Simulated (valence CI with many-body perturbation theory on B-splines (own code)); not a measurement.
## Which ion has this spectrum?

A relativistic CI+MBPT calculation for an atom or ion with 73 electrons gives these levels (cm⁻¹):

```
   J  Parity       E     g
 5/2    even       0  1.27
 5/2    even  152718  1.34
 7/2    even  178623  1.17
 3/2    even  181924  1.15
11/2    even  185176  1.10
 9/2    even  194474  1.14
 5/2    even  201628  1.13
 1/2    even  209230  1.75
 7/2    even  211037  1.07
 3/2    even  248597  0.80
 5/2    even  329303  1.33
 7/2    even  348874  1.22
11/2    even  353245  1.10
 9/2    even  355971  1.15
```

The energies are calculated, and their last digits are not significant.

(1) Which is it?
A. Fm27+
B. Rf31+
C. Db32+
D. Lr30+

Results:

(1) D. Lr30+, ground level (5d3/2^4 5d5/2) J=5/2.

Time and hardware: the calculation behind this took 15 min of wall time on one thread of Intel Xeon at 2.3 GHz. The host was shared, so the time is rough.
